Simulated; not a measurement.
One change: `BOC[SiH3]` becomes `[AlH2][O]C[SiH3]`.

PBE0-D4/def2-TZVP geometries, multiplicity 1. Each molecule was computed in one conformer, which needn't be the lowest.

| property | `BOC[SiH3]` |
| --- | --- |
| LUMO energy (PBE/def2-TZVPP) / eV | -1.47 |
| HOMO energy (B3LYP/def2-TZVPP) / eV | -8.32 |
| HOMO–LUMO gap (PBE/def2-TZVPP) / eV | 5.73 |
| HOMO–LUMO gap (PBE0/def2-TZVPP) / eV | 8.06 |
| HOMO energy (PBE/def2-TZVPP) / eV | -7.19 |
| size of the dipole moment (ωB97M-V/def2-TZVPP) / D | 1.49 |

(1) What does the change do to each property? (Estimate.)

Results:

(1) The calculation gave: 
```tsv
property	`[AlH2][O]C[SiH3]`	shift
LUMO energy (PBE/def2-TZVPP) / eV	-1.85	-0.38
HOMO energy (B3LYP/def2-TZVPP) / eV	-7.47	0.85
HOMO–LUMO gap (PBE/def2-TZVPP) / eV	4.51	-1.22
HOMO–LUMO gap (PBE0/def2-TZVPP) / eV	6.60	-1.46
HOMO energy (PBE/def2-TZVPP) / eV	-6.36	0.83
size of the dipole moment (ωB97M-V/def2-TZVPP) / D	0.94	-0.55
```

With PBE0 the HOMO rises by 0.86 eV and the LUMO falls by 0.60 eV, so the gap narrows by about 1.46 eV. PBE moves the HOMO by 0.83 eV and ωB97M-V by 0.84 eV. Dipoles are sizes alone; their direction can turn.

B3LYP here is the variant with VWN-RPA as its local correlation; programs differ in this.

Positive LUMOs are unbound, so they and the gaps depend on the basis.

Wall times of runs on species here (11 atoms): PBE0-D4/def2-TZVPP single point (2 runs), 3.6 to 4.9 s each; B97M-V/def2-TZVPP single point (2 runs), 13 to 16 s each; PBE0-D4/def2-TZVP relaxation (2 runs), 38 to 51 s each; PBE0-D4/def2-TZVP vibrational analysis (2 runs), 2.8 to 3.6 min each. They ran on 2 threads of Arm Neoverse V1. The hosts were shared, and the program was a development build.
